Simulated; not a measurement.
Reactions of CH4O2Sn (`O=C[O][SnH3]`).

Isolated molecules relaxed with PBE0-D4/def2-TZVP; ΔE leaves out vibrations. CCSD(T)/CBS is the MP2 limit (def2-TZVPP, def2-QZVPP) plus CCSD(T) − MP2 in def2-TZVPP, frozen cores. This one scheme is used for every species. def2 core potentials past Kr. For Sn outer-core shells are correlated without core-valence functions, which leaves a few kJ/mol of doubt a bond. Each species was taken in one conformer, which may not be the lowest.

Order these by ΔE at CCSD(T)/CBS, lowest first. (An estimate is asked.)
A. `O=C[O][SnH3]` + `N=C(N)O` → `N/C(O)=N\C=O` + `[OH][SnH3]`
B. `O=C[O][SnH3]` + `N[SiH2]C(F)[SiH3]` → `F[CH]([SiH3])[SnH3]` + `N[SiH2]OC=O`
C. `O=C[O][SnH3]` + `C[SiH3]` → `C[SiH2]C=O` + `[OH][SnH3]`
D. `O=C[O][SnH3]` + `C=N` → `C=[N][SnH3]` + `O=CO`
E. `O=C[O][SnH3]` + `N=C(S)CO` → `N=[C](S)[SnH3]` + `O=COCO`
F. `O=C[O][SnH3]` + `OCF` → `FC[O][SnH3]` + `O=CO`

B (-7.9 kcal/mol), A (+2.3 kcal/mol), F (+5.8 kcal/mol), D (+13.9 kcal/mol), C (+20.1 kcal/mol), E (+23.3 kcal/mol).

Largest T1 diagnostic: 0.017, for `O=C[O][SnH3]`.

Wall times of runs on species here (5 to 13 atoms): PBE0-D4/def2-TZVPP single point (17 runs), 0.7 to 6 s each; CCSD(T)/def2-QZVPP single point (3 runs), 21 s to 8 min each. They ran on 2 to 4 threads of various AMD EPYC, Arm Neoverse and Intel Xeon processors (where recorded). Some hosts were shared, and the program was a development build.
